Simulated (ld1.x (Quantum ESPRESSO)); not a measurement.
**What one change does to a pseudopotential (Ac (Z = 89), TM)**

- Element: Ac (Z = 89)
- Generator: ld1.x (Quantum ESPRESSO) 7.5
- Type: norm-conserving Troullier–Martins (Kleinman–Bylander form)
- Functional: LDA (PZ)
- Relativity: scalar-relativistic
- Frozen core: [Xe] 4f14 5d10 6s2
- Valence charge: 9
- Reference configuration: 5f0 6p6 6d1 7s0 7p0 (charge +2)
- Partial waves: 6p (bound): rc 2.15 bohr; 6d (bound): rc 3.10 bohr; 5f (bound, empty): rc 2.05 bohr; 7s (bound, empty): rc 2.85 bohr
- Local potential: the s channel
- Core correction: a·sin(br)/r model core inside 0.95 bohr

Change: all radii but the core radius scaled by about 1.10 (s 3.12, p 2.36, d 3.40, f 2.24 bohr).

Cutoffs: the cutoffs (Ry, on a coarse ladder) from which the occupation-weighted sum of valence levels, in a spherical-Bessel basis at the reference potential, stays within 10 and 1 mRy of its value at 400 Ry; they do not see the model core or the augmentation charge, which bear on the density cutoff. Errors are all-electron minus pseudo energies relative to the spin-unpolarised reference configuration.

Question: What does the change do?

Answer: The potential gets softer (35 Ry and 45 Ry → 21 Ry and 40 Ry); the bound ghost in s disappears; of the 9 tests that both files solve, the error grows in 5 and shrinks in 4 by more than 15 % and 0.3 meV (median size 24.9 → 19.4 meV). A larger radius leaves more room for a smooth pseudo-wave, so fewer plane waves are needed.

```csv
quantity,base,changed
"cutoff, loose",35 Ry,21 Ry
"cutoff, tight",45 Ry,40 Ry
loose cutoff by channel (10 mRy a level),"p 18 Ry, d 8 Ry","p 15 Ry, d 8 Ry"
bound ghosts,s (extra level of the local part),none
"error for 5f0 6p6 6d1 7s2 7p0, meV [ΔE -17.99 eV]",+42,+19
"error for 5f0 6p6 6d1 7s1 7p0, meV [ΔE -11.53 eV]",+11,+5.4
"error for 5f0 6p6 6d0 7s0 7p0, meV [ΔE 17.26 eV]",-21,-25
"error for 5f0 6p6 6d1 7s1.5 7p0, meV [ΔE -15.36 eV]",+25,+12
"error for 5f0 6p6 6d0 7s2 7p1, meV [ΔE -16.49 eV]",-216,-286
"error for 5f0 6p6 6d0 7s2 7p0, meV [ΔE -12.71 eV]",-5.6,-14
"error for 5f0 6p6 6d1 7s0 7p1, meV [ΔE -7.86 eV]",-319,-404
"error for 5f0 6p6 6d1 7s0 7p0 (spin-polarised), meV [ΔE -0.13 eV]",0.0,-0.4
"error for 5f0 6p6 6d1 7s2 7p0 (spin-polarised), meV [ΔE -18.07 eV]",+42,+19
```

Base: The cutoffs count occupied waves only; the empty 5f level needs 55 Ry at the loose tolerance. Changed file: The cutoffs count occupied waves only; the empty 5f level needs 50 Ry at the loose tolerance. A true bound ghost makes a file unfit for plane-wave use even where its test errors are small: the radial tests pick states by their node count and pass the ghost by.

Run times: of two timed runs behind this, the shorter needed 2.8 s of wall time and the longer 4 s, on one thread (processor not recorded).
